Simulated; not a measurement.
Reactions of CH6OSiTe (`OC[SiH2][TeH]`).

Isolated molecules relaxed with PBE0-D4/def2-TZVP; ΔE leaves out vibrations. CBS: MP2 limit from def2 TZ/QZ plus the TZ coupled-cluster correction, frozen cores. This one scheme is used for every species. Triplets are unrestricted, without spin–orbit coupling. Elements past krypton have def2 core potentials. For As, In, Te outer-core shells are correlated without core-valence functions, which leaves a few kJ/mol of doubt a bond. Scalar relativity is left out up to krypton. Each species was taken in one conformer, which may not be the lowest.

```tsv
reaction	MP2/CBS(def2) (kJ/mol)
`OC[SiH2][TeH]` → `[CH2]` (triplet) + `O[SiH2][TeH]`	274
`OC[SiH2][TeH]` + H₂ → `[SiH3][TeH]` + CH₃OH	-30
`OC[SiH2][TeH]` + H₂S → `OC[SiH2]S` + H₂Te	2
`OC[SiH2][TeH]` + `[CH3][In]([NH2])[TeH]` → `[CH3][In]([NH2])[SiH2][TeH]` + `OC[TeH]`	110
`OC[SiH2][TeH]` + NH₃ → `N[SiH2]CO` + H₂Te	17
`OC[SiH2][TeH]` + arsine → `OC[SiH2][AsH2]` + H₂Te	33
`OC[SiH2][TeH]` → `OC[TeH]` + `[SiH2]`	331
`OC[SiH2][TeH]` + H–F → `OC[SiH2]F` + H₂Te	-61
`OC[SiH2][TeH]` + H₂O → `OC[SiH2]O` + H₂Te	-18
`OC[SiH2][TeH]` → `O[SiH2]C[TeH]`	-132
```

Task: Give the CCSD(T)/CBS values in the same order. (Best estimate.)

Result: Computed: 269, -36, -1, 103, 11, 28, 308, -69, -25, -125 kJ/mol.

Largest T1 diagnostic: 0.014, for `[SiH2]`.

Wall-clock times of runs on species here: PBE0-D4/def2-TZVP vibrational analysis (20 runs), 0.15 s to 3.1 min each. They ran on 2 to 4 threads of various AMD EPYC and Arm Neoverse processors (where recorded), plus one NVIDIA H100 GPU for 2 of the runs. Some shared hosts and GPUs; development build.
